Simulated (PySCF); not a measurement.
# ¹⁷O chemical shifts

PySCF calculation with structure optimised with GFN2-xTB and shielding tensors at PBE0/pcSseg-1 (GIAO); a single conformation, isolated molecule, non-relativistic Hamiltonian, one averaged value for each set of equivalent atoms.

Shieldings were converted by a linear fit to measured shifts: ¹⁷O: δ = 266.70 − 0.911σ (rms 10.7 ppm, 155 shifts, 12.2 ppm with the 3 outliers that the fit left out vs liquid water, solution or neat liquid). Occasional misses reach two or three times the rms, and more in compound classes unlike the fitted ones.

Task: Give the ¹⁷O shifts of `C[Si@@H](F)C[C@@H](F)[SiH2]O`, `CO[C@H]([SiH3])C(F)(F)[SiH3]`.

Result: 
```json
{"compound": "C[Si@@H](F)C[C@@H](F)[SiH2]O", "environment": "oxygen bonded to Si, H", "δ (ppm)": "-32.7"}
{"compound": "CO[C@H]([SiH3])C(F)(F)[SiH3]", "environment": "ether oxygen", "δ (ppm)": "-11.8"}
```

Task: Match the shifts 550.4, 233.7, 35.3, -15.0 ppm to `NCCC[Si@@H](N)O[SiH3]`, `CO[C@@H](F)[SiH2][SiH2]CF`, `CSc1nnc(F)o1`, `C=Cc1cccc(C(C)=O)c1`.

Result: 550.4: C=Cc1cccc(C(C)=O)c1 (ketone oxygen); 233.7: CSc1nnc(F)o1 (aromatic ring oxygen); 35.3: CO[C@@H](F)[SiH2][SiH2]CF (ether oxygen); -15.0: NCCC[Si@@H](N)O[SiH3] (oxygen bonded to 2 Si).

Run times: 6 timed runs behind this (PBE0/pcSseg-1 NMR shielding; inputs of 11 to 22 atoms) needed 18 to 81 s of wall time each (median 61 s), on one thread of various AMD EPYC and Arm Neoverse processors. The hosts were shared with other jobs.
